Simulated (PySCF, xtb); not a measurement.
Al(F)(OH)2(OH2) (AlFH4O3), SMILES O.[F][Al]([OH])[OH] (of its parts, which are bonded in the computed structure), neutral, multiplicity 1.

GFN2-xTB in xtb at its own geometry gives an orbital gap of 8.10 eV and a dipole moment of 3.29 D.

Coordinates come from a B3LYP-D3(BJ)/def2-SVP optimisation. The structure was generated by enumeration; whether it is a known compound was not checked. One conformer was computed; it need not be the lowest.

**Question.** What does B3LYP/def2-TZVP run with PySCF give? (The exact figures need the calculation; the answer reports its results.)

**Answer.** gap 7.69 eV (levels -8.30 and -0.61 eV), dipole 2.43 D.
